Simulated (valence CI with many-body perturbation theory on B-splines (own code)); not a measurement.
# Energy levels of Fr56+

Calculated by configuration interaction combined with many-body perturbation theory (CI+MBPT): three valence electrons over a frozen Dirac-Fock core [Ar] 3d10, a basis of 11 s, 11 p, 9 d, 7 f, 5 g, 2 h, 1 i functions for each j, with the one-electron correlation potential Σ1 (screened to all orders), the two-electron term Σ2, the three-electron term Σ3, Breit, model QED; selected single and double excitations, second order for the rest (own B-spline code, finite nucleus).

The last digits are not significant, and no measured levels were compared; by estimate large intervals hold to a few tenths of a per cent, small ones and those within an open d or f shell to about a per cent.

Levels 1 to 45 of 72, with energies above the lowest level, (4s^2 4p1/2) J=1/2. "Leading %" is the weight of the configuration and term that name the level; weights of strongly mixed levels are sums over their largest components and can fall short. In the jj column 3d3/2^4 stands for four electrons in 3d with j = 3/2. Lifetimes count E1, E2, E3, M1 and M2 decay at the calculated energies, and are blank where another channel may lead or the interval is too uncertain; long ones can be off by a factor of two.

| No. | Configuration | Term | J | E (eV) | Leading % | Second component | Leading jj | Lifetime |
| --- | --- | --- | --- | --- | --- | --- | --- | --- |
| 1 | 4s2.4p | 2P° | 1/2 | 0.00 | 100 |  | 4s^2 4p1/2 (100 %) |  |
| 2 | 4s.4p2 | 4P | 1/2 | 132.38 | 52 | 31 % 4s.4p2 2S | 4s 4p1/2^2 (99 %) | 17.5 ps |
| 3 | 4s2.4p | 2P° | 3/2 | 233.53 | 99 |  | 4s^2 4p3/2 (99 %) | 7.46 ns |
| 4 | 4s.4p2 | 4P | 3/2 | 348.19 | 89 | 8 % 4s.4p2 2D | 4s 4p1/2 4p3/2 (100 %) | 48.0 ps |
| 5 | 4s.4p2 | 2D | 5/2 | 359.17 | 62 | 37 % 4s.4p2 4P | 4s 4p1/2 4p3/2 (99 %) | 40.5 ps |
| 6 | 4s.4p2 | 2D | 3/2 | 374.02 | 59 | 34 % 4s.4p2 2P | 4s 4p1/2 4p3/2 (95 %) | 676 fs |
| 7 | 4s.4p2 | 2P | 1/2 | 376.41 | 69 | 30 % 4s.4p2 4P | 4s 4p1/2 4p3/2 (99 %) | 382 fs |
| 8 | 4s2.4d | 2D | 3/2 | 442.64 | 95 |  | 4s^2 4d3/2 (95 %) | 257 fs |
| 9 | 4s2.4d | 2D | 5/2 | 489.09 | 97 |  | 4s^2 4d5/2 (97 %) | 1.56 ps |
| 10 | 4p3 | 2P° | 3/2 | 505.71 | 46 | 27 % 4p3 2D° | 4p1/2^2 4p3/2 (94 %) | 881 fs |
| 11 | 4s.4p.4d | 4F° | 3/2 | 547.05 | 77 | 17 % 4s.4p.4d 2D° | 4s 4p1/2 4d3/2 (99 %) | 7.13 ps |
| 12 | 4s.4p.4d | 4F° | 5/2 | 557.17 | 43 | 30 % 4s.4p.4d 2F° | 4s 4p1/2 4d3/2 (98 %) | 15.1 ps |
| 13 | 4s.4p.4d | 4D° | 1/2 | 573.53 | 56 | 37 % 4s.4p.4d 2P° | 4s 4p1/2 4d3/2 (99 %) | 262 fs |
| 14 | 4s.4p.4d | 4D° | 3/2 | 576.09 | 32 | 24 % 4s.4p.4d 2P° | 4s 4p1/2 4d3/2 (94 %) | 233 fs |
| 15 | 4s.4p2 | 4P | 5/2 | 588.69 | 61 | 38 % 4s.4p2 2D | 4s 4p3/2^2 (98 %) | 1.33 ps |
| 16 | 4s.4p.4d | 4P° | 5/2 | 605.91 | 39 | 30 % 4s.4p.4d 4D° | 4s 4p1/2 4d5/2 (99 %) | 1.53 ps |
| 17 | 4s.4p2 | 2S | 1/2 | 609.58 | 68 | 18 % 4s.4p2 4P | 4s 4p3/2^2 (99 %) | 543 fs |
| 18 | 4s.4p2 | 2P | 3/2 | 613.68 | 60 | 30 % 4s.4p2 2D | 4s 4p3/2^2 (99 %) | 262 fs |
| 19 | 4s.4p.4d | 4F° | 7/2 | 613.77 | 41 | 35 % 4s.4p.4d 2F° | 4s 4p1/2 4d5/2 (98 %) | 1.92 ps |
| 20 | 4s.4p.4d | 2F° | 5/2 | 621.30 | 52 | 21 % 4s.4p.4d 2D° | 4s 4p1/2 4d5/2 (97 %) | 1.73 ps |
| 21 | 4s.4p.4d | 2D° | 3/2 | 623.45 | 38 | 38 % 4s.4p.4d 2P° | 4s 4p1/2 4d5/2 (93 %) | 1.04 ps |
| 22 | 4p2.4d | 2D | 3/2 | 700.23 | 41 | 34 % 4p2.4d 4F | 4p1/2^2 4d3/2 (99 %) | 4.52 ps |
| 23 | 4s2.4f | 2F° | 5/2 | 703.82 | 97 |  | 4s^2 4f5/2 (97 %) | 2.49 ps |
| 24 | 4s2.4f | 2F° | 7/2 | 719.07 | 97 |  | 4s^2 4f7/2 (97 %) | 3.02 ps |
| 25 | 4p3 | 4S° | 3/2 | 734.83 | 52 | 45 % 4p3 2D° | 4p1/2 4p3/2^2 (97 %) | 284 fs |
| 26 | 4p3 | 2D° | 5/2 | 736.34 | 91 |  | 4p1/2 4p3/2^2 (91 %) | 418 fs |
| 27 | 4p3 | 2P° | 1/2 | 745.99 | 94 | 5 % 4s.4p.4d 2P° | 4p1/2 4p3/2^2 (94 %) | 371 fs |
| 28 | 4p2.4d | 2D | 5/2 | 756.86 | 33 | 20 % 4p2.4d 4D | 4p1/2^2 4d5/2 (97 %) | 1.59 ps |
| 29 | 4s.4p.4d | 4D° | 3/2 | 791.24 | 44 | 36 % 4s.4p.4d 4P° | 4s 4p3/2 4d3/2 (99 %) | 331 fs |
| 30 | 4s.4p.4d | 4P° | 1/2 | 791.39 | 84 | 14 % 4s.4p.4d 4D° | 4s 4p3/2 4d3/2 (99 %) | 366 fs |
| 31 | 4s.4p.4d | 4D° | 5/2 | 791.59 | 47 | 22 % 4s.4p.4d 4F° | 4s 4p3/2 4d3/2 (95 %) | 292 fs |
| 32 | 4s.4p.4d | 4F° | 7/2 | 796.61 | 42 | 35 % 4s.4p.4d 2F° | 4s 4p3/2 4d3/2 (93 %) | 362 fs |
| 33 | 4s.4p.4d | 2D° | 3/2 | 811.07 | 62 | 20 % 4s.4p.4d 4P° | 4s 4p3/2 4d3/2 (91 %) | 200 fs |
| 34 | 4s.4p.4d | 2P° | 1/2 | 819.60 | 71 | 22 % 4s.4p.4d 4D° | 4s 4p3/2 4d3/2 (95 %) | 169 fs |
| 35 | 4s.4p.4d | 2F° | 5/2 | 819.74 | 65 | 17 % 4s.4p.4d 2D° | 4s 4p3/2 4d3/2 (95 %) | 162 fs |
| 36 | 4s.4p.4f | 4G | 5/2 | 820.21 | 65 | 13 % 4s.4p.4f 4F | 4s 4p1/2 4f5/2 (99 %) | 1.83 ps |
| 37 | 4s.4p.4d | 4F° | 9/2 | 826.30 | 100 |  | 4s 4p3/2 4d5/2 (100 %) | 16.7 ns |
| 38 | 4s.4p.4f | 4G | 7/2 | 828.08 | 42 | 25 % 4s.4p.4f 2G | 4s 4p1/2 4f5/2 (95 %) | 2.24 ps |
| 39 | 4s.4p.4f | 2D | 5/2 | 833.82 | 27 | 23 % 4s.4p.4f 2F | 4s 4p1/2 4f5/2 (96 %) | 1.93 ps |
| 40 | 4s.4p.4f | 4F | 3/2 | 834.65 | 51 | 37 % 4s.4p.4f 2D | 4s 4p1/2 4f5/2 (98 %) | 1.63 ps |
| 41 | 4s.4p.4f | 4D | 7/2 | 836.95 | 37 | 25 % 4s.4p.4f 4F | 4s 4p1/2 4f7/2 (97 %) | 3.19 ps |
| 42 | 4s.4p.4d | 2D° | 5/2 | 840.67 | 45 | 39 % 4s.4p.4d 4P° | 4s 4p3/2 4d5/2 (99 %) | 1.02 ps |
| 43 | 4s.4p.4f | 2G | 9/2 | 845.50 | 38 | 34 % 4s.4p.4f 4G | 4s 4p1/2 4f7/2 (99 %) | 3.47 ps |
| 44 | 4s.4p.4d | 2F° | 7/2 | 847.85 | 64 | 28 % 4s.4p.4d 4D° | 4s 4p3/2 4d5/2 (94 %) | 941 fs |
| 45 | 4s.4p.4f | 2G | 7/2 | 848.45 | 43 | 25 % 4s.4p.4f 2F | 4s 4p1/2 4f7/2 (97 %) | 2.87 ps |

The ionisation energy to 4s2 1S_0 of the next ion comes out as 3636.3 eV (NIST: 3635 ± 5 eV (theoretical)). All 72 levels together are meant to be complete up to 1015.03 eV.

The run behind this took 3.6 min (wall time) on one thread of Intel Xeon Platinum 8259CL (Skylake/Cascade Lake). The host was shared, so the time is rough.
